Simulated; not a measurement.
Reactions of `O[SiH](O)S[SiH3]`.

Calculated with an electronic-structure code (gas phase, PBE0-D4/def2-TZVP geometries, no zero-point term in ΔE). CBS: MP2 limit from def2 TZ/QZ plus the TZ coupled-cluster correction, frozen cores. This one scheme is used for every species. Functionals use def2-TZVPP. Open shells (•) are unrestricted, without spin–orbit coupling. For Ge, Se outer-core shells are correlated without core-valence functions, which leaves a few kJ/mol of doubt a bond. Scalar relativity is left out up to krypton. Each species was taken in one conformer, which may not be the lowest.

```
                                                              reaction  CCSD(T)/CBS(def2) (kJ/mol)
                   `O[SiH](O)S[SiH3]` + NH₃ → `N[SiH](O)O` + `[SiH3]S`                           ?
                        `O[SiH](O)S[SiH3]` → `[SiH3][S]`• + `O[SiH]O`•                           ?
                      `O[SiH](O)S[SiH3]` + H₂ → `O[SiH2]O` + `[SiH3]S`                          57
                `O[SiH](O)S[SiH3]` + CH₃SH → `CS[SiH](O)O` + `[SiH3]S`                           7
`O[SiH](O)S[SiH3]` + `B[SiH](F)F` → `B[Si](F)(F)[SiH3]` + `O[SiH](O)S`                          74
                          `O[SiH](O)S[SiH3]` → `O[SiH](O)S` + `[SiH2]`                         301
`O[SiH](O)S[SiH3]` + `[NH2][GeH3]` → `O[SiH](O)[NH][GeH3]` + `[SiH3]S`                         -11
 `O[SiH](O)S[SiH3]` + `OC(O)=[Se]` → `OC(=[Se])O[SiH3]` + `O[SiH](O)S`                         -20
        `O[SiH](O)S[SiH3]` + `NB[SeH]` → `NB[Se][SiH3]` + `O[SiH](O)S`                           5
                      `O[SiH](O)S[SiH3]` + H₂ → `O[SiH2]S[SiH3]` + H₂O                           ?
```

Task: Fill in the missing values. (Best estimate.)

Result: Computed: `O[SiH](O)S[SiH3]` + NH₃ → `N[SiH](O)O` + `[SiH3]S`: +4.7 kJ/mol; `O[SiH](O)S[SiH3]` → `[SiH3][S]`• + `O[SiH]O`•: +417.0 kJ/mol; `O[SiH](O)S[SiH3]` + H₂ → `O[SiH2]S[SiH3]` + H₂O: +90.0 kJ/mol.

Largest T1 diagnostic: 0.016, for `OC(=[Se])O[SiH3]`.

Wall times of runs on species here (2 to 12 atoms): PBE0-D4/def2-TZVPP single point (22 runs), 0.05 to 9 s each on 2 to 4 threads, plus one NVIDIA H100 GPU for one of the runs; PBE0-D4/def2-TZVP vibrational analysis (17 runs), 0.15 s to 2.9 min each on 2 to 4 threads. They ran on various AMD EPYC, Arm Neoverse and Intel Xeon processors (where recorded). Some hosts and some GPUs were shared, and the program was a development build.
